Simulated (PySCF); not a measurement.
Someone meant to run CCSD/6-31G** (PySCF) on N2, charge -1, doublet, geometry from GFN2-xTB (a state made from the parent by changing its charge; the spin is typed, not shown lowest) (in this run its highest filled SCF level lies above zero, so its values depend strongly on the basis, on diffuse functions most of all).

Here is a job for PySCF.
```python
from pyscf import gto, scf, cc

mol = gto.M(
    atom='''
N    -0.000000   -0.000000   -0.605473
N     0.000000    0.000000    0.605473
''',
    basis='6-31g**',
    spin=1,
    verbose=3,
)

mf = scf.UHF(mol)
mf.kernel()

mycc = cc.CCSD(mf)
mycc.kernel()
print('E(CCSD) = %.10f' % mycc.e_tot)
```

What the program printed (banner, timings and long lists left out):

```
Traceback (most recent call last):
  File "input.py", line 3, in <module>
  File "site-packages/pyscf/gto/mole.py", line 119, in M
  File "site-packages/pyscf/gto/mole.py", line 2604, in build
  File "site-packages/pyscf/gto/mole.py", line 2392, in nelec
RuntimeError: Electron number 14 and spin 1 are not consistent
Note mol.spin = 2S = Nalpha - Nbeta, not 2S+1
```

Question: What went wrong, and how is it mended?

Answer: The charge was left out. The run stops with an error: `RuntimeError: Electron number 14 and spin 1 are not consistent`. Mend: charge=-1.
```diff
     basis='6-31g**',
+    charge=-1,
     spin=1,
```
The mended run converges to -109.13487 Eh.
